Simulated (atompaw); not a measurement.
Building the PAW (atompaw) potential for tin (Sn) (PBEsol, scalar-relativistic).

Sn, PAW, made with atompaw 4.2.0.5 (PBEsol, scalar-relativistic). Core [Kr] 4d10, reference 5s2 5p0 (charge +2). Waves: 5s (bound): rc 2.15 bohr; 5s channel at 1.6 Ry: rc 1.50 bohr; 5p (bound, empty): rc 2.15 bohr; 5p channel at 1.6 Ry: rc 2.15 bohr; 5d channel at 0.25 Ry: rc 2.15 bohr. Local part: ultrasoft scheme with l = 3 at 0 Ry, radius 1.45 bohr. Core correction: smooth core density matched at 2.05 bohr. Augmentation charge: sinc compensation charge, radius 1.75 bohr; PAW radius 2.15 bohr; waves and projectors: custom rrkj vanderbiltortho.

All-electron outer shells of the reference configuration (PBEsol, scalar-relativistic, ld1.x):

```tsv
shell	level (eV)	outermost node (bohr)	outermost maximum (bohr)
5s	-26.16	0.98	1.94
5p	-17.79	1.08	2.31
```

Task: Does the generator finish with these settings?

Result: Yes, a potential is produced.

Task: Estimate the cutoffs (Ry, on a coarse ladder) from which the occupation-weighted sum of valence levels, in a spherical-Bessel basis at the reference potential, stays within 10 and 1 mRy of its value at 400 Ry.

Result: 6 Ry and 15 Ry.

Task: What does a ghost test show?

Result: Ghost states, extra bound levels that the all-electron valence spectrum of the same l lacks: s at -62.0 eV, p at -49.4 eV. A true bound ghost makes a file unfit for plane-wave use.

Task: Is the overlap operator S = 1 + Σ q|β⟩⟨β| positive definite (Bessel basis up to 400 Ry)?

Result: Yes: its lowest eigenvalue is 0.08 (s channel).

The atompaw run behind this took 2 s (wall time) on one thread (processor not recorded).
